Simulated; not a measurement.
Reaction (cleavage of the Si–Si bond): `[SiH3][SiH]1OC[SiH2]1` + `OC(O)O` → `OC(O)O[SiH3]` + `C1O[SiH2][SiH2]1`

Computed with an electronic-structure code on PBE0-D4/def2-TZVP structures; ΔE is electronic, products minus reactants. CCSD(T)/CBS adds triple-zeta CCSD(T) − MP2 to the extrapolated MP2 energy (def2 sets, frozen cores). One conformer a species, not always the lowest.

```tsv
species	CCSD(T)/CBS(def2) energy (Eh)
`[SiH3][SiH]1OC[SiH2]1`	-985.26385
`OC(O)O`	-265.98091
`OC(O)O[SiH3]`	-556.29334
`C1O[SiH2][SiH2]1`	-694.98293
```

(1) Work out ΔE.

Largest T1 diagnostic among the species: 0.014.

Results:

(1) ΔE = (-556.29334) + (-694.98293) − (-985.26385) − (-265.98091) = -0.03151 Eh = -0.86 eV.

In def2-TZVPP, CCSD(T) changes the Hartree–Fock value by +0.23 eV (the triples alone add +0.03 eV) and MP2 changes it by +0.15 eV. From PBE to PBE0 (25 % exact exchange), in def2-TZVPP and without D4, ΔE moves by −0.07 eV.

Wall-clock times of runs on species here (8 to 13 atoms): PBE0-D4/def2-TZVPP single point (4 runs), 1.9 to 7 s each; CCSD(T)/def2-TZVPP single point (4 runs), 45 s to 4.7 min each. They ran on 2 to 4 threads of Arm Neoverse V1 or Arm Neoverse V2. The hosts were shared, and the program was a development build.
